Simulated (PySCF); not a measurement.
Spinor energies of Th⁵⁹⁺ (thorium, charge +59)

Start: [Ar] 3d10 4s2 4p1; 4p1/2 filled at m_j = +1/2. Calculated with PySCF 2.14 in an even-tempered Gaussian basis (16 s from 10 bohr⁻², ratio 2.8; 14 p from 13 bohr⁻², ratio 2.8; 8 d from 24 bohr⁻², ratio 2.8; 4 f from 54 bohr⁻², ratio 3): generalised Hartree-Fock with the X2C-1e Hamiltonian and a Gaussian nucleus; one run each with spin-orbit coupling (SO) switched off, then screened by Boettger's factors.

```json
{"spinor shell": "1s1/2", "electrons": "2", "ε, spin-free (eV)": "-113886.6", "ε, screened SO (eV)": "-113815.0", "weight of nominal j (screened SO)": "1.000", "rms radius, screened SO (bohr)": "0.0158"}
{"spinor shell": "2s1/2", "electrons": "2", "ε, spin-free (eV)": "-24123.6", "ε, screened SO (eV)": "-24099.5", "weight of nominal j (screened SO)": "1.000", "rms radius, screened SO (bohr)": "0.0638"}
{"spinor shell": "2p1/2", "electrons": "2", "ε, spin-free (eV)": "-20808.6", "ε, screened SO (eV)": "-23341.3", "weight of nominal j (screened SO)": "1.000", "rms radius, screened SO (bohr)": "0.0535"}
{"spinor shell": "2p3/2", "electrons": "4", "ε, spin-free (eV)": "-20808.6", "ε, screened SO (eV)": "-19888.0", "weight of nominal j (screened SO)": "1.000", "rms radius, screened SO (bohr)": "0.0628"}
{"spinor shell": "3s1/2", "electrons": "2", "ε, spin-free (eV)": "-8547.0", "ε, screened SO (eV)": "-8537.8", "weight of nominal j (screened SO)": "1.000", "rms radius, screened SO (bohr)": "0.161"}
{"spinor shell": "3p1/2", "electrons": "2", "ε, spin-free (eV)": "-7597.7", "ε, screened SO (eV)": "-8206.9", "weight of nominal j (screened SO)": "1.000", "rms radius, screened SO (bohr)": "0.153"}
{"spinor shell": "3p3/2", "electrons": "4", "ε, spin-free (eV)": "-7597.7", "ε, screened SO (eV)": "-7367.6", "weight of nominal j (screened SO)": "1.000", "rms radius, screened SO (bohr)": "0.170"}
{"spinor shell": "3d3/2", "electrons": "4", "ε, spin-free (eV)": "-6764.9", "ε, screened SO (eV)": "-6864.8", "weight of nominal j (screened SO)": "1.000", "rms radius, screened SO (bohr)": "0.146"}
{"spinor shell": "3d5/2", "electrons": "6", "ε, spin-free (eV)": "-6764.9", "ε, screened SO (eV)": "-6690.7", "weight of nominal j (screened SO)": "1.000", "rms radius, screened SO (bohr)": "0.151"}
{"spinor shell": "4s1/2", "electrons": "2", "ε, spin-free (eV)": "-4131.8", "ε, screened SO (eV)": "-4129.0", "weight of nominal j (screened SO)": "1.000", "rms radius, screened SO (bohr)": "0.333"}
{"spinor shell": "4p1/2", "electrons": "1", "ε, spin-free (eV)": "-3812.1", "ε, screened SO (eV)": "-4013.9", "weight of nominal j (screened SO)": "1.000", "rms radius, screened SO (bohr)": "0.322"}
```

```json
{"quantity": "E (hartree)", "spin-free": "-23532.08186", "screened SO": "-23608.42683"}
{"quantity": "M_J", "spin-free": "1/2", "screened SO": "1/2"}
{"quantity": "⟨J²⟩", "spin-free": "1.132", "screened SO": "0.751"}
{"quantity": "⟨L²⟩", "spin-free": "2.002", "screened SO": "2.127"}
{"quantity": "⟨S²⟩", "spin-free": "0.751", "screened SO": "0.876"}
```

Each row is a mean over spinors that exchange with the open shell spreads, by up to 9.699 eV (3p1/2).

Breit and QED terms are absent; they matter most for the inner s and p1/2 levels.

Densities and radii are taken from the X2C orbitals without a picture-change correction, which distorts them close to the nucleus.

Without spin-orbit coupling the j labels of p, d and f shells carry no meaning; the spin-free column gives the mean over the occupied spinors of each nl shell, and its ⟨J²⟩ belongs to a mixture of degenerate components.
